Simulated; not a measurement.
All-electron atom: Pd+ in [Ar] 3d10 4s2 4p5 4d10 (not the ground configuration). Calculated with a radial shooting solver on a logarithmic mesh with Libxc functionals: non-relativistic Kohn-Sham, TPSS, spin-polarised, spherical densities, point nucleus; open shells are filled with parallel spins first (spin-orbit coupling, left out, can overturn this in heavy ions); meta-GGA in the generalised Kohn-Sham scheme; relativity is left out, which matters for an element this heavy.

Local quantities along the radius. ELF = 1/(1 + alpha^2) is the electron localisation function; alpha = (tau - tau_W)/tau_unif compares the Pauli kinetic energy density with that of the uniform gas (summed over spins).

r (bohr)	ELF	alpha
0.001686	1.000	0.02000
0.002249	1.000	0.02144
0.003024	0.999	0.02360
0.004033	0.999	0.02676
0.005379	0.999	0.03165
0.007175	0.998	0.03962
0.009569	0.997	0.05348
0.01276	0.994	0.07971
0.01716	0.982	0.1371
0.02289	0.932	0.2695
0.03052	0.738	0.5958
0.04071	0.404	1.215
0.0543	0.319	1.460
0.07242	0.543	0.9176
0.0966	0.745	0.5847
0.1299	0.669	0.7034
0.1732	0.350	1.362
0.231	0.417	1.183
0.3081	0.728	0.6115
0.411	0.729	0.6099
0.5481	0.267	1.658
0.737	0.329	1.429
0.9829	0.731	0.6067
1.311	0.665	0.7093
1.749	0.407	1.206
2.332	0.162	2.275
3.111	0.040	4.887
4.182	0.005	14.49
5.578	0.000	68.06
7.439	0.000	619.6

On this mesh the ELF has minima near r = 0.047, 0.20, 0.63 bohr, which separate the shells, and maxima near 0.11 (0.75), 0.36 (0.77), 1.1 (0.73).

Timing: the calculation behind this took 0.22 s of wall time on one thread of Intel Xeon Platinum 8375C. The host was shared, so the time is rough.
